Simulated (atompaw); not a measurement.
What one change does to a pseudopotential (californium, PAW (atompaw))

- Element: californium (Cf)
- Generator: atompaw 4.2.0.5
- Type: PAW
- Functional: PBE
- Relativity: scalar-relativistic
- Frozen core: [Xe] 4f14 5d10
- Valence charge: 20
- Reference configuration: 5f10 6s2 6p6 6d0 7s2 7p0
- Partial waves: 6s (bound): rc 1.95 bohr; 7s (bound): rc 2.90 bohr; 6p (bound): rc 2.55 bohr; 7p (bound, empty): rc 2.90 bohr; 6d (bound, empty): rc 2.90 bohr; 6d channel at 2.25 Ry: rc 2.90 bohr; 5f (bound): rc 1.15 bohr; 5f channel at 0.05 Ry: rc 1.15 bohr
- Local potential: bessel scheme, radius 2.60 bohr
- Core correction: smooth core density matched at 2.85 bohr
- Augmentation charge: sinc compensation charge, radius 2.45 bohr; PAW radius 2.90 bohr; waves and projectors: custom rrkj vanderbiltortho

All-electron outer shells of the reference configuration (PBE, scalar-relativistic, ld1.x):

| shell | level (eV) | outermost node (bohr) | outermost maximum (bohr) |
| --- | --- | --- | --- |
| 5p | -262.20 | 0.37 | 0.63 |
| 5d | -126.44 | 0.39 | 0.71 |
| 6s | -56.30 | 0.69 | 1.18 |
| 6p | -24.14 | 0.79 | 1.44 |
| 5f | -4.06 | 0.38 | 0.87 |
| 7s | -3.97 | 1.56 | 3.29 |
| 7p | -0.87 | 2.05 | 5.09 |
| 6d | -0.76 | 0.95 | 2.44 |

Change: augmentation sinc compensation charge, radius 2.45 bohr; PAW radius 2.90 bohr; waves and projectors: custom polynom vanderbiltortho.

Cutoffs: the cutoffs (Ry, on a coarse ladder) from which the occupation-weighted sum of valence levels, in a spherical-Bessel basis at the reference potential, stays within 10 and 1 mRy of its value at 400 Ry; they do not see the model core or the augmentation charge, which bear on the density cutoff.

What does the change do?

The potential gets neither clearly harder nor softer (160 Ry and 230 Ry → 160 Ry and 230 Ry); the f channel sets the loose cutoff, while the largest relative change is in s, which becomes softer; the range in which the s phases agree widens (upper end 2.5 → 3.8); the range in which the p phases agree widens (upper end 1.0 → at the end of the scan); neither file shows a bound ghost.

```csv
quantity,base,changed
"cutoff, loose",160 Ry,160 Ry
"cutoff, tight",230 Ry,230 Ry
loose cutoff by channel (10 mRy a level),"s 12 Ry, p 10 Ry, f 100 Ry","s 10 Ry, p 10 Ry, f 90 Ry"
bound ghosts,none,none
s: phases at 2.90 bohr within 0.05 rad from the reference energy up to (Ry; the scan ends near 5),2.5,3.8
p: phases at 2.90 bohr within 0.05 rad from the reference energy up to (Ry; the scan ends near 5),1.0,to the end of the scan
d: phases at 2.90 bohr within 0.05 rad from the reference energy up to (Ry; the scan ends near 5),3.4,to the end of the scan
f: phases at 2.90 bohr within 0.05 rad from the reference energy up to (Ry; the scan ends near 5),to the end of the scan,to the end of the scan
lowest overlap eigenvalue by channel,"s 0.38, p 0.09, d 0.30, f 1.00","s 0.49, p 0.74, d 0.94, f 1.00"
```

 The cutoffs see the waves, projectors and local potential, not the compensation charge or the core.

Two timed runs behind this needed 14 s of wall time each, on one thread (processor not recorded).
